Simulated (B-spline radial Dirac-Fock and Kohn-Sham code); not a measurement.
## Scattering functions of Pa⁴⁵⁺

System: the Pa⁴⁵⁺ ion, [Kr] 4d10.

Method: Dirac-Fock orbitals of the configuration average with a finite nucleus. Computed with a radial B-spline solver. f₀ is the Fourier transform of the spherical electron density, S the Waller-Hartree incoherent function, and s = sin θ/λ. The electron scattering factor follows from the Mott-Bethe formula f_e = 0.023934 Å⁻¹·(Z − f₀)/s².

```
s (Å⁻¹)      f₀       S  f_e (Å)
      0  46.000   0.000        –
   0.04  45.970   0.025  673.599
   0.06  45.932   0.056  299.630
   0.07  45.907   0.076  220.257
   0.09  45.846   0.125  133.421
   0.11  45.771   0.186   89.464
   0.15  45.575   0.345   48.320
   0.18  45.390   0.494   33.692
   0.23  45.010   0.797   20.808
    0.3  44.336   1.331   12.409
   0.37  43.507   1.976    8.303
   0.47  42.082   3.057    5.300
    0.6  39.887   4.664    3.398
   0.76  36.820   6.804    2.245
   0.96  32.757   9.507    1.513
   1.22  27.698  12.831    1.018
   1.55  22.429  16.653    0.683
   1.96  18.031  20.851    0.455
   2.48  14.797  25.193    0.297
   3.14  11.970  29.137    0.192
   3.98   8.837  32.597    0.124
   5.04   6.202  35.728    0.080
   6.39   4.754  38.554    0.051
```

f₀ starts at the number of electrons, 46, and has fallen to half at s ≈ 1.51 Å⁻¹. The sum of ⟨r²⟩ over the electrons is 2.582 bohr². For an ion f_e diverges as s goes to zero, because of the net charge.
